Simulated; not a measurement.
All-electron atom: Au3+ in [Xe] 4f14 5d8 (the NIST ground configuration).

Method: Dirac Kohn-Sham, PBEsol, spin-unpolarised, spherical densities, finite nucleus; open shells fill j = l - 1/2 first; Fermi nuclear charge, rms radius 5.4371 fm; computed with a radial shooting solver on a logarithmic mesh with Libxc functionals.

Energy parts (hartree):
part                       energy
total                 -19036.1978
kinetic                21852.5524
electron-nucleus      -47840.2836
Hartree                 7310.4731
exchange-correlation    -358.9397

Orbitals (lengths in bohr, moments of r in powers of bohr; r(90%) holds 90 % of the orbital's charge):
orbital,occ.,eigenvalue (hartree),r(90%),<r^2>,<r^4>,<r>,small-component weight
1s1/2,2,-2962.647,0.0308,0.0003936,4.256e-07,0.01688,8.99e-02
2s1/2,2,-523.4631,0.110,0.005942,0.00006197,0.07049,2.06e-02
2p1/2,2,-502.2315,0.0967,0.004203,0.00003680,0.05799,2.07e-02
2p3/2,4,-434.8165,0.108,0.005391,0.00005701,0.06654,1.84e-02
3s1/2,2,-124.5533,0.270,0.03860,0.002255,0.1834,6.88e-03
3p1/2,2,-114.9630,0.262,0.03518,0.001965,0.1736,6.83e-03
3p3/2,4,-100.0883,0.283,0.04160,0.002713,0.1893,6.16e-03
3d3/2,4,-84.08848,0.256,0.03191,0.001800,0.1648,6.05e-03
3d5/2,6,-80.89010,0.263,0.03365,0.001983,0.1696,5.87e-03
4s1/2,2,-28.06366,0.584,0.1873,0.05072,0.4071,2.33e-03
4p1/2,2,-23.96725,0.595,0.1910,0.05412,0.4094,2.24e-03
4p3/2,4,-20.39652,0.644,0.2237,0.07415,0.4436,1.98e-03
4d3/2,4,-13.67577,0.675,0.2363,0.08876,0.4520,1.78e-03
4d5/2,6,-13.01063,0.691,0.2480,0.09767,0.4632,1.71e-03
4f5/2,6,-4.38858,0.795,0.2968,0.1806,0.4949,1.34e-03
4f7/2,8,-4.24837,0.806,0.3053,0.1915,0.5019,1.31e-03
5s1/2,2,-5.29642,1.32,0.9595,1.334,0.9249,5.90e-04
5p1/2,2,-3.95957,1.44,1.122,1.880,0.9969,5.07e-04
5p3/2,4,-3.34187,1.58,1.344,2.709,1.091,4.30e-04
5d3/2,4,-1.53003,2.13,2.299,8.846,1.410,2.57e-04
5d5/2,4,-1.46200,2.20,2.447,10.03,1.455,2.42e-04

The highest occupied level is 5d5/2 at -39.783 eV. The electron density at the nucleus is 2.14e+06 e/bohr^3. Summed over all electrons, <r^2> = 37.52 bohr^2, which gives a Langevin (diamagnetic) susceptibility term of -29.7 x 10^-6 cm^3/mol. The density falls to 0.001 e/bohr^3 at r = 3.28 bohr.

Run on one thread of a shared host, so times are rough (Arm Neoverse N1): 0.22 s of CPU time, 0.22 s wall, 15 iterations on 2213 mesh points.
